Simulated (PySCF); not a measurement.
H4BeOSSi (SMILES [SiH3][O][Be][SH]), singlet, at a GFN2-xTB geometry (such geometries of metal compounds can be far from the true shape).

The PySCF input:
```python
from pyscf import gto, scf, dft, solvent

mol = gto.M(
    atom='''
Be    0.26136023    0.28940997    0.54484474
S     0.91392616    1.19100931    2.10107710
H     2.01002560    0.50232737    2.34581526
O    -0.27010610   -0.31995557   -0.58763127
Si   -0.88697221   -1.03702715   -1.91078852
H    -2.29728571   -1.27174789   -1.61316817
H    -0.12258912   -2.27211933   -2.07013639
H    -0.67995032   -0.09422429   -3.00703361
''',
    basis='6-31g*',
    verbose=4,
)

mf = dft.RKS(mol)
mf.xc = 'b3lyp'
mf = mf.PCM()
mf.with_solvent.method = 'IEF-PCM'
mf.with_solvent.eps = 8.93
mf.with_solvent.lebedev_order = 41
mf.kernel()
```

Question: What does this run give for the Mulliken (on the basis functions themselves) charges in atom order, number of basis functions, HOMO energy?

Answer: 
The Mulliken (on the basis functions themselves) charges in atom order is Be1 0.37, S2 -0.43, H3 0.15, O4 -0.38, Si5 0.55, H6 -0.09, H7 -0.09, H8 -0.09. The number of basis functions is 72 and the HOMO energy is -7.01 eV.

Question: Roughly what does it cost on one core?

Answer: very roughly 50 core-seconds.
